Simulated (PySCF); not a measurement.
Someone meant to run CCSD/6-31G in PySCF on silylphosphine (H$_{5}$PSi), singlet, geometry from GFN2-xTB.

PySCF was given this input:
```python
from pyscf import gto, scf, cc

mol = gto.Mole()
mol.atom = '''
    Si   -1.05846784    0.09179922    0.22155758
    P     1.09953350   -0.07240592   -0.33991659
    H    -1.78374110   -0.88506019   -0.58934952
    H    -1.47836332    1.45493704   -0.09998404
    H    -1.30634760   -0.17269873    1.64099048
    H     1.32050240   -1.26744102    0.31993206
    H     1.57349692    0.67116259    0.72535376
'''
mol.basis = '6-31g'
mol.verbose = 4
mol.build()

mf = scf.RHF(mol)
mf.kernel()

mycc = cc.CCSD(mf, frozen=18)
mycc.kernel()
print('E(CCSD) = %.10f' % mycc.e_tot)
```

Output, abridged:

```
level_shift factor = 0
DIIS = <class 'pyscf.scf.diis.CDIIS'>
diis_start_cycle = 1
diis_space = 8
diis_damp = 0
SCF conv_tol = 1e-09
SCF conv_tol_grad = None
SCF max_cycles = 50
direct_scf = True
direct_scf_tol = 1e-13
Set gradient conv threshold to 3.16228e-05
Initial guess from minao.
init E= -632.292101050182
  HOMO = -0.27629982246548  LUMO = 0.0920134733012015  gap/eV = 10.02232
cycle= 1 E= -632.415406182617  delta_E= -0.123  |g|= 0.181  |ddm|= 2.09
  HOMO = -0.363080932409121  LUMO = 0.111034429844581  gap/eV = 12.90134
cycle= 2 E= -632.434554565599  delta_E= -0.0191  |g|= 0.0398  |ddm|= 0.521
  HOMO = -0.364678949277142  LUMO = 0.124312444177352  gap/eV = 13.30613
cycle= 3 E= -632.435589797644  delta_E= -0.00104  |g|= 0.0105  |ddm|= 0.134
  HOMO = -0.363460548062083  LUMO = 0.123858838315716  gap/eV = 13.26064
cycle= 4 E= -632.435676108414  delta_E= -8.63e-05  |g|= 0.00229  |ddm|= 0.0452
  HOMO = -0.364630884132371  LUMO = 0.123626786643442  gap/eV = 13.28617
cycle= 5 E= -632.435681285752  delta_E= -5.18e-06  |g|= 0.000594  |ddm|= 0.0112
  HOMO = -0.364496062739457  LUMO = 0.123717247819247  gap/eV = 13.28496
cycle= 6 E= -632.435681653441  delta_E= -3.68e-07  |g|= 0.000146  |ddm|= 0.00275
  HOMO = -0.364544794361496  LUMO = 0.123702909819408  gap/eV = 13.28590
cycle= 7 E= -632.435681678026  delta_E= -2.46e-08  |g|= 1.87e-05  |ddm|= 0.000888
  HOMO = -0.364542405721874  LUMO = 0.123703956518319  gap/eV = 13.28586
cycle= 8 E= -632.435681678389  delta_E= -3.63e-10  |g|= 3.52e-06  |ddm|= 0.000107
  HOMO = -0.364542455304743  LUMO = 0.12370382519388  gap/eV = 13.28586
Extra cycle  E= -632.435681678403  delta_E= -1.4e-11  |g|= 1.38e-06  |ddm|= 1.38e-05
converged SCF energy = -632.435681678403

******** <class 'pyscf.cc.ccsd.CCSD'> ********
CC2 = 0
Traceback (most recent call last):
  File "input.py", line 21, in <module>
    mycc.kernel()
  File "site-packages/pyscf/cc/ccsd.py", line 1088, in kernel
  File "site-packages/pyscf/cc/ccsd.py", line 1095, in ccsd
  File "site-packages/pyscf/cc/ccsd.py", line 1269, in dump_flags
  File "site-packages/pyscf/cc/ccsd.py", line 1037, in dump_flags
  File "site-packages/pyscf/cc/ccsd.py", line 1004, in nocc
  File "site-packages/pyscf/mp/mp2.py", line 360, in get_nocc
AssertionError
```

Q: Find the mistake and give the fix.

A: `frozen` counts spatial orbitals, not electrons. The molecule's 34 electrons fill only 17 orbitals, so `frozen=18` leaves no occupied orbital to correlate. The run stops with an error: `AssertionError`. Mend: give the number of core orbitals, or none as in the mended run.
```diff
-mycc = cc.CCSD(mf, frozen=18)
+mycc = cc.CCSD(mf)
 mycc.kernel()
```
The mended run converges to -632.59024 Eh.
